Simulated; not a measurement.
`OB[SiH]1SS1`. The species carries charge 0 and has multiplicity 1.

Z-matrix (Å, degrees):
```
Si
B 1 2.011
S 1 2.113 2 113.9
S 1 2.113 2 113.9 3 -66.9
H 1 1.483 2 121.9 3 146.6
O 2 1.347 1 119.5 3 -146.6
H 2 1.200 1 118.8 3 33.4
H 6 0.962 2 114.0 1 180.0
```

Task: What are the harmonic wavenumbers in cm⁻¹ at PBE0-D4/def2-TZVP (finite differences of forces, unscaled)? (Best estimate.)

Result: the program gave: 45, 110, 172, 271, 448, 453, 567, 597, 624, 664, 757, 874, 974, 1169, 1369, 2237, 2591, 3846.

Task: Is this a minimum?

Result: Yes, all 18 modes are real.

Task: Give the ideal-gas thermochemistry at 298.15 K and 1 bar (rigid rotor, harmonic oscillator; point group Cs, symmetry number 1).

Result: Zero-point energy 106.3 kJ/mol; H(298) − E = 126.7 kJ/mol; entropy 353.5 J/(mol·K), of which translation 168.8, rotation 117.0, vibration 67.7; G(298) − E = 21.3 kJ/mol. Modes under 100 cm⁻¹ are hindered rotations or soft bends, so the harmonic entropy is rough.

Wall times of runs on this molecule (8 atoms): PBE0-D4/def2-TZVP relaxation, 56 s; PBE0-D4/def2-TZVP vibrational analysis, 2.7 min. They ran on 2 threads of Arm Neoverse V2. The hosts were shared, and the program was a development build.
